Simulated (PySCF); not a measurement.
## Two-component Hartree-Fock for Ds⁶⁵⁺ (darmstadtium, charge +65)

Start: [Kr] 4d9; 4d3/2 filled at m_j = -3/2, -1/2, +1/2, +3/2; 4d5/2 filled at m_j = -3/2, -1/2, +1/2, +3/2, +5/2. Calculated with PySCF 2.14 in an even-tempered Gaussian basis (15 s from 12 bohr⁻², ratio 2.8; 14 p from 16 bohr⁻², ratio 2.8; 9 d from 16 bohr⁻², ratio 2.8; 3 f from 67 bohr⁻², ratio 3): generalised Hartree-Fock with the X2C-1e Hamiltonian and a Gaussian nucleus; one run each with spin-orbit coupling (SO) switched off, then screened by Boettger's factors.

| spinor shell | electrons | ε, spin-free (eV) | ε, screened SO (eV) | weight of nominal j (screened SO) | rms radius, screened SO (bohr) |
| --- | --- | --- | --- | --- | --- |
| 1s1/2 | 2 | -186895.8 | -186622.7 | 1.000 | 0.0112 |
| 2s1/2 | 2 | -40923.5 | -40834.9 | 1.000 | 0.0460 |
| 2p1/2 | 2 | -32248.3 | -39772.0 | 1.000 | 0.0376 |
| 2p3/2 | 4 | -32248.3 | -30023.3 | 1.000 | 0.0498 |
| 3s1/2 | 2 | -13720.6 | -13691.0 | 1.000 | 0.118 |
| 3p1/2 | 2 | -11355.2 | -13199.3 | 1.000 | 0.111 |
| 3p3/2 | 4 | -11355.2 | -10779.5 | 1.000 | 0.134 |
| 3d3/2 | 4 | -9813.6 | -10063.2 | 1.000 | 0.114 |
| 3d5/2 | 6 | -9813.6 | -9632.0 | 1.000 | 0.120 |
| 4s1/2 | 2 | -6196.3 | -6185.9 | 1.000 | 0.243 |
| 4p1/2 | 2 | -5342.6 | -5960.5 | 1.000 | 0.240 |
| 4p3/2 | 4 | -5342.6 | -5145.9 | 1.000 | 0.281 |
| 4d3/2 | 4 | -4743.1 | -4827.1 | 1.000 | 0.263 |
| 4d5/2 | 5 | -4743.1 | -4681.2 | 1.000 | 0.273 |

```tsv
quantity	spin-free	screened SO
E (hartree)	-41212.49210	-41533.44925
M_J	5/2	5/2
⟨J²⟩	8.750	8.750
⟨L²⟩	6.000	6.575
⟨S²⟩	0.750	1.326
```

Each row is a mean over spinors that exchange with the open shell spreads, by up to 23.294 eV (4p3/2).

Breit and QED terms are absent; they matter most for the inner s and p1/2 levels.

Densities and radii are taken from the X2C orbitals without a picture-change correction, which distorts them close to the nucleus.

Without spin-orbit coupling the j labels of p, d and f shells carry no meaning; the spin-free column gives the mean over the occupied spinors of each nl shell.

Two timed runs behind this took 12 s of wall time each, on one thread of AMD EPYC 7R43. The hosts were shared with other jobs, which can slow a run. Work shared with other runs, such as the integrals, isn't counted.
